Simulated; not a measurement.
```yaml
crystal:
  periodic: [false, false, false]
  atoms:
    - {symbol: C, position_ang: [-1.627363, -2.804861, 1.816394]}
    - {symbol: C, position_ang: [-0.699285, -2.527466, 2.678253]}
    - {symbol: C, position_ang: [0.325889, -1.908021, 3.175336]}
    - {symbol: C, position_ang: [1.314660, -1.085394, 3.338841]}
    - {symbol: C, position_ang: [2.126551, -0.116553, 3.048688]}
    - {symbol: C, position_ang: [2.712414, 0.864320, 2.436024]}
    - {symbol: C, position_ang: [2.932360, 1.728527, 1.494581]}
    - {symbol: C, position_ang: [2.840824, 2.408829, 0.394745]}
    - {symbol: C, position_ang: [2.365964, 2.765502, -0.758033]}
    - {symbol: C, position_ang: [1.641689, 2.825907, -1.831827]}
    - {symbol: C, position_ang: [0.694251, 2.506858, -2.657767]}
    - {symbol: C, position_ang: [-0.325948, 1.920435, -3.202215]}
    - {symbol: C, position_ang: [-1.302460, 1.074686, -3.313581]}
    - {symbol: C, position_ang: [-2.142714, 0.116775, -3.073462]}
    - {symbol: C, position_ang: [-2.691588, -0.857451, -2.416855]}
    - {symbol: C, position_ang: [-2.957158, -1.740560, -1.505346]}
    - {symbol: C, position_ang: [-2.821255, -2.386848, -0.389351]}
    - {symbol: C, position_ang: [-2.386831, -2.784704, 0.765585]}
basis:
  gaussian: {orbitals: def2-TZVP}
magnetization: {spin_polarized: true, initial_magnetization: 2}
hamiltonian: {xc: pbe0, dispersion: d4}
scf: {omitted_lower_state_checks: [starts]}
output: {orbitals: {seedname: orbitals}}
```

```sh
$ dft run in.yaml --threads 4 --pin off --events-out ev --progress --plain --max-ram 6963MiB
```

Does this run fit into the memory that it is given?

No. It has 558 basis functions, and the program plans for 9 GiB where 7 GiB are given.

A run of the PBE0-D4/def2-TZVP single point behind this (18 atoms in its input) lasted 11 s of wall time on 4 threads of Arm Neoverse V2. The host was shared with other jobs. The program was a development build.
